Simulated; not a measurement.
A set of 12 reactions (group exchange), with CCSD(T)/CBS values in kJ/mol:

```json
{"reaction": "`C[Si](O)([SiH3])S` + SiH₄ → `O[Si]([SiH3])([SiH3])S` + CH₄", "ΔE": "2.4"}
{"reaction": "`C#CO[CH2][AlH][OH]` + `[AlH3]` → `[OH][AlH][AlH2]` + `C#COC`", "ΔE": "7.2"}
{"reaction": "`O[SiH](F)C[SiH3]` + `B[SiH2][SiH3]` → `B[SiH2][SiH2][SiH3]` + `C[SiH](O)F`", "ΔE": "-7.0"}
{"reaction": "`OC[AsH2]` + `F[B]([AlH2])[SiH3]` → `F[B]([SiH3])[AlH][AsH2]` + CH₃OH", "ΔE": "-107.6"}
{"reaction": "`CNBC=S` + CH₄ → `CBC=S` + CH₃NH₂", "ΔE": "146.6"}
{"reaction": "`P[SiH2][AlH][Cl]` + `CCC` → `C[CH](C)[AlH][Cl]` + `[SiH3]P`", "ΔE": "29.8"}
{"reaction": "`C=C=C(O)[SiH3]` + `CO[SiH2]F` → `F[SiH2]OC[SiH3]` + `C=C=CO`", "ΔE": "22.6"}
{"reaction": "`BC(F)OC=O` + `CN[SiH3]` → `BCN[SiH3]` + `O=COCF`", "ΔE": "-18.0"}
{"reaction": "`NC([SiH3])S[SiH3]` + `[ZnH2]` → `N[CH]([SiH3])[ZnH]` + `[SiH3]S`", "ΔE": "-11.3"}
{"reaction": "`BN[SiH2]NC` + `C=NC=O` → `BC(=O)N=C` + `CN[SiH2]N`", "ΔE": "144.1"}
{"reaction": "`C[SiH](O)O[SiH3]` + SiH₄ → `O[SiH]([SiH3])O[SiH3]` + CH₄", "ΔE": "17.8"}
{"reaction": "`[NH2][Zn][CH2]C=O` + `CCO[SiH3]` → `[NH2][Zn][O][SiH3]` + `CCCC=O`", "ΔE": "-105.2"}
```

Program: an electronic-structure code. Geometries: PBE0-D4/def2-TZVP. ΔE: electronic, gas phase. CBS: MP2 limit from def2 TZ/QZ plus the TZ coupled-cluster correction, frozen cores. This one scheme is used for every species. Functionals use def2-TZVPP. B3LYP here is the variant with VWN-RPA as its local correlation; programs differ in this. For As outer-core shells are correlated without core-valence functions, which leaves a few kJ/mol of doubt a bond. Scalar relativity is left out up to krypton. One conformer a species, not always the lowest. Close contacts that the SMILES don't draw, and that count in the energies: O···B 1.66 Å in `BC(=O)N=C`.

(1) Give the mean, mean absolute and largest difference (level minus CCSD(T)/CBS, kJ/mol) for: PBE-D4, PBE0-D4, B3LYP-D4, ωB97X-V, ωB97M-V, B2PLYP, PBE, PBE0, HF/def2-TZVPP, CCSD/def2-TZVPP, HF/def2-QZVPP, MP2/def2-QZVPP, HF/CBS(def2), MP2/CBS(def2). (An estimate is asked.)

The largest T1 diagnostic in the set is 0.019, for `CBC=S` (customary mark 0.02).

CCSD(T)/CBS is a level of theory with its own doubt, and the functionals carry their triple-zeta basis error, so these figures describe this set and don't rank the functionals.

Results:

(1) The program gave:
```
          level  mean  mean absolute  largest
         PBE-D4  -4.0           10.4    -28.8
        PBE0-D4  -2.7            7.8    -17.7
       B3LYP-D4   1.1            4.3     14.6
        ωB97X-V   0.9            2.6      6.8
        ωB97M-V   2.6            5.6     14.1
         B2PLYP   0.7            2.4      8.5
            PBE  -4.9           10.9    -30.4
           PBE0  -3.5            7.8    -19.2
  HF/def2-TZVPP   4.4            9.0     31.6
CCSD/def2-TZVPP   1.0            2.8     -7.4
  HF/def2-QZVPP   4.2            9.1     31.5
 MP2/def2-QZVPP   1.2            3.6      8.8
   HF/CBS(def2)   4.2            9.2     31.5
  MP2/CBS(def2)   0.8            3.5      9.0
```

Wall times of runs on species here (3 to 14 atoms): PBE-D4/def2-TZVPP single point (45 runs), 0.3 to 7.5 s each on 2 to 4 threads, plus one NVIDIA H100 GPU for 2 of the runs; B3LYP-D4/def2-TZVPP single point (45 runs), 0.4 to 16 s each on 2 to 4 threads, plus one NVIDIA H100 GPU for 2 of the runs; B97M-V/def2-TZVPP single point (31 runs), 1 to 22 s each on 2 to 4 threads; CCSD(T)/def2-QZVPP single point (7 runs), 4.8 to 87 s each on 2 threads, plus one NVIDIA H100 GPU for 3 of the runs; PBE0-D4/def2-TZVP relaxation (45 runs), 0.85 s to 2.7 min each on 2 to 4 threads, plus one NVIDIA H100 GPU for 4 of the runs; PBE0-D4/def2-TZVP vibrational analysis (30 runs), 1.7 s to 5.1 min each on 2 to 4 threads, plus one NVIDIA H100 GPU for one of the runs. They ran on various AMD EPYC, Arm Neoverse and Intel Xeon processors (where recorded). Some hosts and some GPUs were shared with other jobs. The program was a development build.
